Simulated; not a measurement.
Values are calculated unless marked as measured or tabulated.
Species: Cm3.5+. Configuration: [Xe] 4f14 5d10 5f(up 3.5, down 3.5) 6p6 6s(up 1, down 0.5) (fractional occupations, a model configuration). Code: a radial shooting solver on a logarithmic mesh with Libxc functionals. Model: scalar-relativistic Kohn-Sham, r2SCAN, spin-polarised, spherical densities, finite nucleus; meta-GGA in the generalised Kohn-Sham scheme; Fermi nuclear charge, rms radius 5.8153 fm.

Unscreened Slater integrals over Kohn-Sham orbitals (cm^-1). They are taken over the spin-up orbitals.

F0(5f,5f): 169890
F2(5f,5f): 84549
F4(5f,5f): 55170
F6(5f,5f): 40480
F0(5f,6p): 136650
F2(5f,6p): 61249
G2(5f,6p): 40252
G4(5f,6p): 29892
F0(5f,6s): 155490
G3(5f,6s): 49073
F0(6p,6p): 121620
F2(6p,6p): 66927
F0(6p,6s): 132020
G1(6p,6s): 82723
F0(6s,6s): 147260

Derived for the open shells (J is the average intra-shell exchange parameter used in DFT+U). 5f: F4/F2 = 0.653, F6/F2 = 0.479, J = (286 F2 + 195 F4 + 250 F6)/6435 = 7002 cm^-1.

Time and hardware: the calculation behind this took 0.74 s on one thread (processor not recorded).
